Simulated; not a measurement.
Consider the hydrogenolysis of the Si–C bond: `C#C[Si](F)(F)C#C` + H₂ → `C#C[SiH](F)F` + acetylene.

Computed with an electronic-structure code on PBE0-D4/def2-TZVP structures; ΔE is electronic, products minus reactants. CCSD(T)/CBS adds triple-zeta CCSD(T) − MP2 to the extrapolated MP2 energy (def2 sets, frozen cores). This one scheme is used for every species. DFT in def2-TZVPP. HSE06 is defined as in plane-wave codes.

CCSD(T)/CBS gives +21.5 kJ/mol.

Q: Another level gave +26.9 kJ/mol. Which?
A. HSE06-D4/def2-TZVPP
B. revPBE/def2-TZVPP
C. BLYP-D4/def2-TZVPP
D. CAM-B3LYP/def2-TZVPP

A: C. BLYP-D4 26.9, HSE06-D4 22.0, CAM-B3LYP 11.6, revPBE 17.9 kJ/mol.

Largest T1 diagnostic among the species: 0.013.

At CCSD(T), def2-SVP lies −9.0 kJ/mol from the extrapolated value and def2-TZVPP −0.4 kJ/mol. From PBE to PBE0 (25 % exact exchange), in def2-TZVPP and without D4, ΔE moves by −3.1 kJ/mol.

CCSD(T)/CBS has its own doubt, a few kJ/mol and more with outer-core shells, so smaller differences from it don't rank the levels.

Wall-clock times of runs on species here (2 to 9 atoms): CCSD(T)/def2-SVP single point (4 runs), 0.1 to 6.5 s each; PBE0-D4/def2-TZVP vibrational analysis (4 runs), 0.15 s to 2.2 min each. They ran on 2 to 4 threads of Arm Neoverse V2 (where recorded). Some hosts were shared, and the program was a development build.
